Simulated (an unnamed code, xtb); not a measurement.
## Two structures of CH5GeLi

Structure a: a singlet given by its coordinates. Structure b: `[Li][GeH2][CH3]`, a singlet. Both are isolated molecules in the gas phase, relaxed with PBE0-D3(BJ)/def2-SVP.

a (Å):

```xyz
8

C    -0.4295    1.6830   -0.5423
Ge   -2.0992    0.4617   -0.1691
Li   -0.2931   -0.3277   -1.4725
H    -2.0892   -0.0425   -1.7525
H    -1.0953   -0.8341    0.1041
H    -0.0228    1.9733    0.4386
H    -0.8058    2.5963   -1.0280
H     0.4696    1.3975   -1.1434
```

Close contacts (Å): C1–Ge2 2.10, C1–Li3 2.22, Ge2–Li3 2.36, C1–H6 1.10, C1–H7 1.10, C1–H8 1.12, Ge2–H4 1.66, Ge2–H5 1.66, Li3–H4 1.84, Li3–H5 1.84, Li3–H8 1.91.

b (Å):

| atom | x (Å) | y (Å) | z (Å) |
| --- | --- | --- | --- |
| C | -0.2126 | 1.7761 | -0.8561 |
| Ge | -1.2103 | 0.0731 | -0.5708 |
| Li | -3.2970 | 0.1279 | 0.7568 |
| H | -1.3761 | -0.4863 | -2.0256 |
| H | -0.1077 | -0.8930 | -0.0161 |
| H | 0.0903 | 2.2103 | 0.1089 |
| H | -0.8466 | 2.5103 | -1.3764 |
| H | 0.6917 | 1.6097 | -1.4601 |

Energies in hartree; the thermal terms are from PBE0-D3(BJ)/def2-SVP harmonic frequencies (ideal gas, rigid rotor, one conformer each, 298.15 K, 1 atm) and include the zero-point energy:

```
                                a            b
E, CCSD(T)/def2-TZVP  −2124.121125  −2124.121005
   zero-point energy      0.051867      0.051921
        H(298 K) − E      0.057750      0.058527
        G(298 K) − E      0.024409      0.023401
```

Q: Work out ΔE, ΔE₀, ΔH and ΔG for a → b in kJ/mol (1 Eh = 2625.50 kJ/mol) and the equilibrium ratio [b]/[a].

A: 1. ΔE = −2124.121005 − (−2124.121125) = +0.000120 Eh = +0.32 kJ/mol.
2. ΔE₀ = ΔE + ΔZPE = +0.000120 + (+0.000054) Eh = +0.46 kJ/mol.
3. ΔH = ΔE + (+0.000777) Eh = +2.36 kJ/mol.
4. ΔG = ΔE + (−0.001008) Eh = −2.33 kJ/mol, so ΔS = (ΔH − ΔG)/T = +15.7 J/(mol K).
5. kT = 0.9442 mEh, so K = [b]/[a] = exp(−ΔG/kT) = exp(+0.94) ≈ 2.6.

The two are too close for this level to say which is favoured. An error of 4 kJ/mol in ΔG would change K by a factor of 5. Mirror images and further conformers aren't counted.

Other levels gave ΔE = +16.8 (PBE0-D3(BJ)/def2-SVP); −13.1 (HF/def2-TZVP); −2.0 (MP2/def2-TZVP) kJ/mol. The correlated steps freeze 10 core orbitals; the filled d shell of Ge is correlated; the last core shell of Li is correlated, in a basis made for valence electrons. Programs: unnamed code.

The unnamed code was a development build.
